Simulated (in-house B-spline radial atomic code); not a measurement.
**Ionising Np LXIX (Np68+) with different functionals**

Computed with a B-spline radial code for spherical atoms: scalar-relativistic (spin-free X2C) Hamiltonian, Fermi nucleus of rms radius 5.74355 fm, spin-polarised at highest spin, spherical fractional occupations for the functionals. The ionisation energy is the difference of two self-consistent energies, [Ar] 3d7 → [Ar] 3d6, without Breit or QED terms; ε is the level of the shell that loses the electron (its least bound occupied spin orbital). There is no spin-orbit coupling in this Hamiltonian.

Hybrids are left out here: with spherical fractional occupations of an open shell their exact exchange keeps a self-interaction that integer-occupation calculations don't have.

```
  method      rung  ΔSCF (eV)  -ε(3d) (eV)
LDA VWN5       LDA          ?            ?
     PBE       GGA     8204.8       8118.1
    SCAN  meta-GGA     8204.2       8119.3
    TPSS  meta-GGA          ?            ?
```

(1) What does TPSS give?

(2) What does LDA VWN5 give?

(3) Among the functionals, which spreads more, the ΔSCF values or the orbital energies?

(4) How do they compare with the NIST value?

Results:

(1) ΔSCF 8203.1 eV, and -ε(3d) = 8116.7 eV.

(2) ΔSCF 8204.5 eV, and -ε(3d) = 8117.7 eV.

(3) The orbital energies: ΔSCF values span about 1.7 eV and the orbital energies 2.6 eV.

(4) NIST lists 8130 eV ± 50 (tabulated theory, ground level to ground level). Errors run from +73.1 to +74.8 eV; all lie within about twice that uncertainty, so the table can't rank the methods.

Time and hardware: 4 timed runs behind this needed 0.1 to 0.19 s of wall time each, on one thread (processor not recorded).
